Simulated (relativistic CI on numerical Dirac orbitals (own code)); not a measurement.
# Inner-shell lines of Ag⁴¹⁺

These numbers are calculated, not measured: Dirac-Coulomb-Breit CI, separate exchange-only KLI orbitals for each configuration, a model potential for QED, valence Slater integrals scaled by 0.85 (own radial code, finite nucleus).

Configurations in the expansion: 1s²2s²2p², 1s2s²2p³, 1s2s²2p²3p, 1s2s2p³3p, 1s²2s2p³, 1s2s2p⁴. Levels of other configurations are missing.

The table holds the strongest lines. The upper levels have an inner-shell vacancy. Auger decay, open to those above the ionisation limit, is not computed, and radiative decays to configurations outside the model are missing too. Absolute energies can be off by a few tenths of a per cent, and at this charge the scaling can make term splittings too narrow, so close lines can change order. LS names give the leading component, which can be well under half, for lower levels too. Brackets number the levels in order of energy.

| E (eV) | Upper | Lower | A (s⁻¹) | gA (s⁻¹) |
| --- | --- | --- | --- | --- |
| 22279.9 | 1s2s2p⁴ ⁵P3 [24] | 1s²2s2p³ ³D°3 [9] | 7.93e+14 | 5.55e+15 |
| 22305.7 | 1s2s2p⁴ ⁵P3 [24] | 1s²2s2p³ ³D°2 [8] | 1.21e+15 | 8.50e+15 |
| 22306.4 | 1s2s2p⁴ ³D3 [33] | 1s²2s2p³ ³P°2 [14] | 1.57e+15 | 1.10e+16 |
| 22309.9 | 1s2s²2p³ ³P°2 [16] | 1s²2s²2p² ¹D2 [3] | 1.08e+15 | 5.41e+15 |
| 22317.6 | 1s2s2p⁴ ³D1 [27] | 1s²2s2p³ ¹D°2 [12] | 1.81e+15 | 5.43e+15 |
| 22320.6 | 1s2s²2p³ ³D°3 [19] | 1s²2s²2p² ³P2 [6] | 1.72e+15 | 1.20e+16 |
| 22321.7 | 1s2s²2p³ ³P°2 [16] | 1s²2s²2p² ³P1 [2] | 1.25e+15 | 6.25e+15 |
| 22326.0 | 1s2s2p⁴ ³P2 [25] | 1s²2s2p³ ³D°3 [9] | 1.10e+15 | 5.50e+15 |
| 22335.2 | 1s2s²2p³ ³S°1 [20] | 1s²2s²2p² ³P2 [6] | 1.71e+15 | 5.12e+15 |
| 22336.2 | 1s2s²2p³ ³D°1 [17] | 1s²2s²2p² ¹D2 [3] | 2.17e+15 | 6.50e+15 |
| 22340.9 | 1s2s2p⁴ ¹D2 [39] | 1s²2s2p³ ¹P°1 [15] | 1.10e+15 | 5.48e+15 |
| 22351.0 | 1s2s²2p³ ¹D°2 [21] | 1s²2s²2p² ³P2 [6] | 1.07e+15 | 5.36e+15 |
| 22375.0 | 1s2s2p⁴ ³P2 [28] | 1s²2s2p³ ³D°3 [9] | 1.29e+15 | 6.47e+15 |
| 22474.1 | 1s2s2p⁴ ⁵P3 [24] | 1s²2s2p³ ³P°2 [4] | 1.31e+15 | 9.15e+15 |
| 22498.8 | 1s2s2p⁴ ³D2 [35] | 1s²2s2p³ ³P°1 [13] | 1.36e+15 | 6.81e+15 |
| 22508.8 | 1s2s²2p³ ³D°3 [19] | 1s²2s²2p² ¹D2 [3] | 1.03e+15 | 7.21e+15 |
| 22511.4 | 1s2s2p⁴ ³D1 [27] | 1s²2s2p³ ³D°1 [5] | 5.23e+15 | 1.57e+16 |
| 22512.4 | 1s2s2p⁴ ³D3 [33] | 1s²2s2p³ ³D°3 [9] | 2.80e+15 | 1.96e+16 |
| 22516.6 | 1s2s2p⁴ ⁵P2 [32] | 1s²2s2p³ ³D°2 [8] | 2.84e+15 | 1.42e+16 |
| 22520.1 | 1s2s2p⁴ ³P2 [25] | 1s²2s2p³ ³P°2 [4] | 4.09e+15 | 2.04e+16 |
| 22520.8 | 1s2s2p⁴ ¹P1 [37] | 1s²2s2p³ ¹D°2 [12] | 4.68e+15 | 1.40e+16 |
| 22524.5 | 1s2s²2p³ ³D°1 [17] | 1s²2s²2p² ³P0 [1] | 3.57e+15 | 1.07e+16 |
| 22526.0 | 1s2s2p⁴ ³P0 [36] | 1s²2s2p³ ³S°1 [11] | 6.59e+15 | 6.59e+15 |
| 22528.6 | 1s2s²2p³ ¹P°1 [31] | 1s²2s²2p² ¹S0 [7] | 1.96e+15 | 5.87e+15 |
| 22534.6 | 1s2s2p⁴ ³P1 [38] | 1s²2s2p³ ³P°1 [13] | 2.10e+15 | 6.29e+15 |
| 22535.1 | 1s2s²2p³ ³S°1 [20] | 1s²2s²2p² ³P1 [2] | 4.54e+15 | 1.36e+16 |
| 22535.2 | 1s2s2p⁴ ³S1 [26] | 1s²2s2p³ ³P°2 [4] | 2.54e+15 | 7.63e+15 |
| 22538.0 | 1s2s²2p³ ³P°2 [29] | 1s²2s²2p² ³P2 [6] | 3.07e+15 | 1.54e+16 |
| 22539.2 | 1s2s²2p³ ¹D°2 [21] | 1s²2s²2p² ¹D2 [3] | 4.66e+15 | 2.33e+16 |
| 22543.0 | 1s2s2p⁴ ¹D2 [39] | 1s²2s2p³ ¹D°2 [12] | 1.96e+15 | 9.79e+15 |
| 22543.9 | 1s2s2p⁴ ³S1 [40] | 1s²2s2p³ ³P°2 [14] | 4.63e+15 | 1.39e+16 |
| 22546.0 | 1s2s²2p³ ³P°1 [22] | 1s²2s²2p² ¹D2 [3] | 2.46e+15 | 7.38e+15 |
| 22547.2 | 1s2s2p⁴ ³D2 [35] | 1s²2s2p³ ³D°3 [9] | 3.49e+15 | 1.75e+16 |
| 22551.6 | 1s2s2p⁴ ³P1 [34] | 1s²2s2p³ ³D°2 [8] | 3.70e+15 | 1.11e+16 |
| 22560.7 | 1s2s²2p³ ¹P°1 [31] | 1s²2s²2p² ³P2 [6] | 4.56e+15 | 1.37e+16 |

Cost: the run behind this needed 0.3 s (wall time) on one thread (processor not recorded).
